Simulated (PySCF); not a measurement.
## Working out the ionisation energy of Po

Po [Xe] 4f14 5d10 6s2 6p4 (3P) → Po⁺ [Xe] 4f14 5d10 6s2 6p3 (4S). Calculation: PySCF 2.14, in aug-cc-pwCVDZ-PP with ECP60MDF; scalar relativity through the core potential. Frozen: nothing. Energies in hartree (1 hartree = 27.21139 eV):

```json
{"part": "UHF", "Po (lower)": "-236.720641", "Po⁺ (upper)": "-236.454651"}
{"part": "CCSD correlation", "Po (lower)": "-0.452599", "Po⁺ (upper)": "-0.432569"}
{"part": "(T)", "Po (lower)": "-0.007301", "Po⁺ (upper)": "-0.006174"}
```

Question: What does Hartree-Fock give?

Answer: (-236.454651) − (-236.720641) = 0.265990 hartree = 7.238 eV.

Question: What do CCSD and CCSD(T) give?

Answer: The CCSD correlation energies differ by 0.020030 hartree = 0.545 eV and the triples by 0.001127 hartree = 0.031 eV, so CCSD gives 7.783 eV and CCSD(T) 7.814 eV.

Reference: 8.418 eV (measured; NIST Atomic Spectra Database, ionization energies), between the lowest levels; spin-orbit coupling is absent from the calculation.

A double-zeta basis recovers only part of the correlation energy.

What remains against the reference includes basis incompleteness and higher excitations.
